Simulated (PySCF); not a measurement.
CH6AlClO, neutral, multiplicity 1. Atoms are numbered in the order given.

```xyz
10

Al     1.0750     0.1468     0.3489
H      1.0718     0.5581     1.8879
H      2.2827     0.5417    -0.6111
Cl     0.0364    -1.6908    -0.0582
C     -1.6511     1.3934    -0.0963
O     -0.2627     1.3779    -0.4293
H     -1.8325     2.0083     0.7976
H     -1.9252     0.3504     0.1036
H     -2.2344     1.7661    -0.9493
H      0.0519     2.2271    -0.7626
```
Charge 0, spin multiplicity 1.

Coordinates come from a PBE0-D3(BJ)/def2-SVP optimisation.

These are C-PCM-M06-2X/def2-SVP in PySCF values and carry that method's errors.

The values are the electrostatic part of the solvation free energy, E(continuum) − E(gas) at the gas-phase geometry, in a cavity of scaled van der Waals radii (PySCF's table); cavitation and dispersion terms are not included. A continuum can't describe solvent molecules that bind to the metal. In vacuum the orbital gap is 9.39 eV. The dipole moment in vacuum is 6.02 D.

Computed values in water (ε = 78.36), ethanol (ε = 24.85), acetone (ε = 20.49):
| solvent | ε | ΔG(elec) (kcal/mol) | dipole (D) | gap (eV) |
|---|---|---|---|---|
| water | 78.36 | -12.4 | 7.06 | 10.32 |
| ethanol | 24.85 | -12.0 | 7.02 | 10.30 |
| acetone | 20.49 | -11.9 | 7.01 | 10.29 |
